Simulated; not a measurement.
Reaction (ligand exchange at a B–C bond): `BCB(C)F` + `C=N` → `C=NB(C)F` + `BC`

Isolated molecules relaxed with PBE0-D4/def2-TZVP; ΔE leaves out vibrations. CCSD(T)/CBS adds triple-zeta CCSD(T) − MP2 to the extrapolated MP2 energy (def2 sets, frozen cores). This one scheme is used for every species. DFT in def2-TZVPP. B3LYP here is the variant with VWN-RPA as its local correlation; programs differ in this. One conformer a species, not always the lowest.

```csv
level,ΔE (kcal/mol),difference from CCSD(T)/CBS
PBE-D4,-15.4,-1.9
r2SCAN-D4,-15.5,-2.0
B3LYP-D4,-16.5,-3.0
ωB97X-V,-14.0,-0.5
B2PLYP,-15.8,-2.3
PBE,-15.8,-2.3
r2SCAN,-15.6,-2.1
PBE0,-15.3,-1.8
MP2/def2-TZVPP,-13.8,-0.3
CCSD/def2-TZVPP,-13.5,0.0
CCSD(T)/def2-TZVPP,-13.2,0.3
HF/def2-QZVPP,-15.8,-2.3
SCS-MP2/def2-QZVPP,-14.2,-0.7
HF/CBS(def2),-15.7,-2.2
MP2/CBS(def2),-14.1,-0.6
CCSD/CBS(def2),-13.7,-0.2
CCSD(T)/CBS,-13.5,0
```

Largest T1 diagnostic among the species: 0.013.

In def2-TZVPP, CCSD(T) changes the Hartree–Fock value by +2.5 kcal/mol (the triples alone add +0.3 kcal/mol) and MP2 changes it by +1.9 kcal/mol.

CCSD(T)/CBS has its own doubt, a few kJ/mol and more with outer-core shells, so smaller differences from it don't rank the levels.

Wall times of runs on species here (5 to 12 atoms): PBE0-D4/def2-TZVPP single point (4 runs), 0.8 to 2.7 s each; CCSD(T)/def2-TZVPP single point (4 runs), 2.5 s to 2.4 min each. They ran on 2 to 4 threads of AMD EPYC 7B13 or Arm Neoverse V1 (where recorded). Some hosts were shared with other jobs. The program was a development build.
